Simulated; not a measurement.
Results of a calculation; reference values are marked as such.
All-electron atom: Dy9+ in [Kr] 4d10 4f8 5s2 5p1 (the NIST ground configuration).

Level of theory: scalar-relativistic Kohn-Sham, exchange-only LDA, spin-polarised, spherical densities, point nucleus; open shells are filled with parallel spins first (spin-orbit coupling, left out, can overturn this in heavy ions) (a radial shooting solver on a logarithmic mesh with Libxc functionals).

Energy parts (hartree):
part                   energy
total             -12120.3839
kinetic            13081.2267
electron-nucleus  -29369.9189
Hartree             4412.3858
exchange            -244.0775

Orbitals (lengths in bohr, moments of r in powers of bohr; r(max) is where P^2 peaks):
orbital,occ.,eigenvalue (hartree),<r^4>,r(max),<1/r>,<r>
1s up,1,-1975.702,9.934e-07,0.01339,74.52,0.02113
1s down,1,-1975.698,9.934e-07,0.01339,74.52,0.02113
2s up,1,-333.5530,0.0001562,0.07609,17.32,0.08983
2s down,1,-333.5464,0.0001562,0.07609,17.32,0.08982
2p up,3,-296.6888,0.0001176,0.06169,16.09,0.07948
2p down,3,-296.6824,0.0001176,0.06169,16.09,0.07947
3s up,1,-78.47637,0.005987,0.2157,6.367,0.2348
3s down,1,-78.36067,0.005966,0.2156,6.373,0.2347
3p up,3,-67.15957,0.006292,0.2119,5.970,0.2337
3p down,3,-67.04435,0.006265,0.2117,5.976,0.2334
3d up,5,-52.56744,0.004975,0.1729,5.664,0.2123
3d down,5,-52.47717,0.004943,0.1728,5.671,0.2120
4s up,1,-19.87442,0.1443,0.4936,2.699,0.5286
4s down,1,-19.62999,0.1444,0.4935,2.698,0.5287
4p up,3,-16.13171,0.1880,0.5153,2.479,0.5591
4p down,3,-15.88962,0.1883,0.5151,2.477,0.5592
4d up,5,-11.02734,0.2816,0.5326,2.198,0.6022
4d down,5,-10.78718,0.2829,0.5325,2.196,0.6026
5s up,1,-6.60574,3.205,1.097,1.149,1.167
5s down,1,-6.40991,3.315,1.101,1.139,1.176
5p up,1,-5.51812,4.742,1.202,1.032,1.284
4f up,7,-5.39210,0.7566,0.5227,1.748,0.7105
5p down,0,-5.33843,4.971,1.209,1.019,1.297
4f down,1,-5.15237,0.7960,0.5236,1.740,0.7160

The highest occupied level is 4f down at -140.20 eV. The configuration is held as typed, so some empty levels lie below it. Spin moment in Bohr magnetons: 7. For comparison, the ionisation energy in NIST's Atomic Spectra Database is 170 eV (theoretical). In exact Kohn-Sham theory the highest level is minus the ionisation energy, but local and semilocal functionals leave it too shallow, through self-interaction and a potential that decays too fast; potentials with the right tail come closer. Summed over all electrons, <r^2> = 17.88 bohr^2, which gives a Langevin (diamagnetic) susceptibility term of -14.2 x 10^-6 cm^3/mol.

Timing: the run behind this took 0.27 s of wall time on one thread (processor not recorded).
